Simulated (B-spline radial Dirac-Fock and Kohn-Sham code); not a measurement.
Subshell photoionisation cross sections of Rn⁵⁺ against photon energy

System: the Rn⁵⁺ ion, [Xe] 4f14 5d10 6s2 6p1.

The run's input, task.json:

```json
{"items": [{
  "Z": 86,
  "q": 5,
  "cfg": [[1, 0, 2], [2, 0, 2], [2, 1, 6], [3, 0, 2], [3, 1, 6], [3, 2, 10], [4, 0, 2], [4, 1, 6], [4, 2, 10], [4, 3, 14], [5, 0, 2], [5, 1, 6], [5, 2, 10], [6, 0, 2], [6, 1, 1]],
  "A": 222,
  "rrms": 5.6915,
  "do": ["binding", "quiet", "photo", "scan"],
  "hv": [25.3, 53.4, 79.5, 125.0, 181.0, 217.0, 311.0, 317.0, 437.0, 451.0, 617.0, 836.0, 845.0, 1720.0, 1830.0, 3140.0, 8870.0, 17500.0, 34100.0, 34900.0, 65300.0, 101000.0, 110000.0, 143000.0]
}]}
```

Command: `python xray_run.py task.json out`

Model: the independent-particle Dirac-Slater model, thresholds from Dirac-Fock. Program: a radial atomic solver. Values are in kb per electron; a dash marks an energy below the computed threshold.

```
hν (eV)    3p1/2    4p1/2     4d3/2     5p3/2     5d5/2
    125        –        –         –         –       211
    181        –        –         –         –      36.8
    217        –        –         –      66.1      21.5
    311        –        –         –      43.0      19.2
    317        –        –         –      42.2      19.3
    437        –        –         –      30.0      20.0
    451        –        –         –      29.0      19.8
    617        –        –         –      20.2      16.8
    836        –        –      57.0      13.6      12.5
    845        –        –      56.9      13.4      12.3
   1720        –     12.6      27.6      4.59      4.22
   1830        –     11.9      24.9      4.15      3.77
   3140        –     6.33      8.60      1.64      1.23
   8870     4.20     1.08     0.573     0.199    0.0784
  17500     1.02    0.253    0.0681    0.0394   0.00902
  34100    0.202   0.0503   0.00683   0.00668  0.000862
  34900    0.190   0.0474   0.00628   0.00626  0.000791
  65300   0.0357  0.00902  0.000636   0.00102  7.54e-05
 101000   0.0106  0.00269  0.000125  0.000270  1.42e-05
 110000  0.00830  0.00212  9.09e-05  0.000208  1.02e-05
 143000  0.00394  0.00101  3.43e-05  9.24e-05  3.75e-06
```

At 143000 eV the multipoles beyond E1 give 39.5 % of 3p1/2, 39.3 % of 4p1/2, 63.0 % of 4d3/2, 42.5 % of 5p3/2, 65.2 % of 5d5/2.

Run: 6.9 s of CPU time on 1 thread of Intel(R) Xeon(R) Platinum 8488C (shared host), peak memory 0.44 GiB.
